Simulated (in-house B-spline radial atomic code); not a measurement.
Successive ionisation energies of bohrium; each step leads to the configuration of the next row (after the last: [Kr] 4d10 4f14 5s2 5p4). Dirac energy differences include first-order Breit, QED and recoil terms. NIST's values go from ground level to ground level; the uncertainty of those that are theory runs from under 0.1 % in few-electron ions to several per cent in heavy many-electron ones. Computed with a radial B-spline atomic code at the basis-set limit: Dirac-Hartree-Fock, average of the configuration, finite nuclei.

For ions that NIST doesn't list, the configuration is carried over from the isoelectronic series.

| ion | configuration | ionisation energy (eV) | tabulated value (eV) | tabulated kind | computed minus tabulated (eV) | highest orbital | largest mean radius (bohr) |
| --- | --- | --- | --- | --- | --- | --- | --- |
| Bh32+ | [Xe] 4f14 5d7 | 1060.2 | 1049 | tabulated theory | 11.2 | 5d5/2 | 0.58625 |
| Bh33+ | [Xe] 4f14 5d6 | ? | ? | tabulated theory | ? | ? | ? |
| Bh34+ | [Xe] 4f14 5d5 | 1139.1 | 1126 | tabulated theory | 13.1 | 5d5/2 | 0.57845 |
| Bh35+ | [Xe] 4f14 5d4 | 1179.2 | 1197 | tabulated theory | -17.8 | 5d5/2 | 0.57465 |
| Bh36+ | [Xe] 4f14 5d3 | ? | ? | tabulated theory | ? | ? | ? |
| Bh37+ | [Xe] 4f14 5d2 | 1260.3 | 1280 | tabulated theory | -19.7 | 5d5/2 | 0.56725 |
| Bh38+ | [Xe] 4f14 5d1 | 1301.5 | 1320 | tabulated theory | -18.5 | 5d5/2 | 0.56364 |
| Bh39+ | [Xe] 4f14 | 1577.3 | - | - | - | 5p3/2 | 0.53298 |
| Bh40+ | [Kr] 4d10 4f14 5s2 5p5 | 1621.5 | - | - | - | 5p3/2 | 0.52985 |

Problem. Fill in the row of Bh33+.

Solution. ionisation energy (eV): 1099.5; tabulated value (eV): 1088; computed minus tabulated (eV): 11.5; highest orbital: 5d5/2; largest mean radius (bohr): 0.58231.

Problem. Fill in the row of Bh36+.

Solution. ionisation energy (eV): 1219.6; tabulated value (eV): 1237; computed minus tabulated (eV): -17.4; highest orbital: 5d5/2; largest mean radius (bohr): 0.57092.

Where a p, d or f electron is removed, the computed value is a mean over both j, so it misses the tabulated one by a part of the spin-orbit splitting; averaging over terms and missing correlation add to the gap, relatively most at low charge.

Run times: 10 timed runs behind this took 0.99 to 1.5 s of wall time each (median 1.2 s), on one thread (processor not recorded).
